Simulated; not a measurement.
Reactions of `N=C([SiH3])[TeH]`.

Program: an electronic-structure code. Geometries: PBE0-D4/def2-TZVP. ΔE: electronic, gas phase. CBS: MP2 limit from def2 TZ/QZ plus the TZ coupled-cluster correction, frozen cores. This one scheme is used for every species. DFT in def2-TZVPP. B3LYP here is the variant with VWN-RPA as its local correlation; programs differ in this. Elements past krypton have def2 core potentials. For Te outer-core shells are correlated without core-valence functions, which leaves a few kJ/mol of doubt a bond. One conformer a species, not always the lowest.

| reaction | CCSD(T)/CBS(def2) (kJ/mol) |
| --- | --- |
| `N=C([SiH3])[TeH]` + H₂S → `N=C([SiH3])S` + H₂Te | 6 |
| `N=C([SiH3])[TeH]` + H₂S → `N=C(S)[TeH]` + SiH₄ | 24 |
| `N=C([SiH3])[TeH]` + NH₃ → `N=C(N)[TeH]` + SiH₄ | ? |
| `N=C([SiH3])[TeH]` → `C1N[SiH2][Te]1` | ? |
| `N=C([SiH3])[TeH]` + `CCF` → `CC(F)[TeH]` + `N=C[SiH3]` | 35 |
| `N=C([SiH3])[TeH]` + `CNC` → `CNC[TeH]` + `N=C[SiH3]` | 24 |
| `N=C([SiH3])[TeH]` + PH₃ → `P[TeH]` + `N=C[SiH3]` | -40 |
| `N=C([SiH3])[TeH]` → `N=C[Te][SiH3]` | -63 |
| `N=C([SiH3])[TeH]` + `BO` → `OB[TeH]` + `N=C[SiH3]` | -59 |
| `N=C([SiH3])[TeH]` + `B1CS1` → `[TeH]B1CS1` + `N=C[SiH3]` | ? |

Task: Fill in the missing values. (Estimate.)

Result: the program gave: `N=C([SiH3])[TeH]` + NH₃ → `N=C(N)[TeH]` + SiH₄: +5.1 kJ/mol; `N=C([SiH3])[TeH]` → `C1N[SiH2][Te]1`: -153.8 kJ/mol; `N=C([SiH3])[TeH]` + `B1CS1` → `[TeH]B1CS1` + `N=C[SiH3]`: -71.1 kJ/mol.

Largest T1 diagnostic: 0.016, for `B1CS1`.

Wall times of runs on species here (3 to 11 atoms): PBE0-D4/def2-TZVPP single point (21 runs), 0.25 to 6.5 s each; PBE0-D4/def2-TZVP relaxation (21 runs), 0.6 to 80 s each; CCSD(T)/def2-TZVPP single point (21 runs), 0.3 s to 3.4 min each; PBE0-D4/def2-TZVP vibrational analysis (18 runs), 1.5 s to 2.3 min each. They ran on 2 to 4 threads of various AMD EPYC, Arm Neoverse and Intel Xeon processors (where recorded). Some hosts were shared with other jobs. The program was a development build.
